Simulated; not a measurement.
`B[CH]([GaH2])CO` + `[OH][Al]([OH])[F]` → `B[O][Al]([OH])[F]` + `OC[CH2][GaH2]`  (ligand exchange at a B–C bond)

Isolated molecules relaxed with PBE0-D4/def2-TZVP; ΔE leaves out vibrations. CBS: MP2 limit from def2 TZ/QZ plus the TZ coupled-cluster correction, frozen cores. DFT in def2-TZVPP. B3LYP here is the variant with VWN-RPA as its local correlation; programs differ in this. For Ga outer-core shells are correlated without core-valence functions, which leaves a few kJ/mol of doubt a bond. Scalar relativity is left out up to krypton. Each species was taken in one conformer, which may not be the lowest. Close contacts that the SMILES don't draw, and that count in the energies: O···Ga 2.13 Å in `B[CH]([GaH2])CO`; Ga···O 2.21 Å in `OC[CH2][GaH2]`.

| species | B3LYP energy (Eh) |
| --- | --- |
| `B[CH]([GaH2])CO` | -2106.06094 |
| `[OH][Al]([OH])[F]` | -494.27269 |
| `B[O][Al]([OH])[F]` | -519.76513 |
| `OC[CH2][GaH2]` | -2080.60218 |

**Question.** Work out ΔE.

**Answer.** ΔE = (-519.76513) + (-2080.60218) − (-2106.06094) − (-494.27269) = -0.03368 Eh = -0.92 eV. CCSD(T)/CBS gives -0.77 eV.

Largest T1 diagnostic among the species: 0.013.

In def2-TZVPP, CCSD(T) changes the Hartree–Fock value by +0.37 eV (the triples alone add +0.06 eV) and MP2 changes it by +0.42 eV. From PBE to PBE0 (25 % exact exchange), in def2-TZVPP and without D4, ΔE moves by −0.05 eV.

Wall-clock times of runs on species here (6 to 13 atoms): PBE0-D4/def2-TZVPP single point (4 runs), 1.9 to 3.4 s each on 2 to 4 threads, plus one NVIDIA H100 GPU for one of the runs; PBE0-D4/def2-TZVP vibrational analysis (3 runs), 79 s to 2.1 min each on 2 to 4 threads. They ran on various AMD EPYC, Arm Neoverse and Intel Xeon processors (where recorded). Some hosts and some GPUs were shared, so the times are rough. The program was a development build.
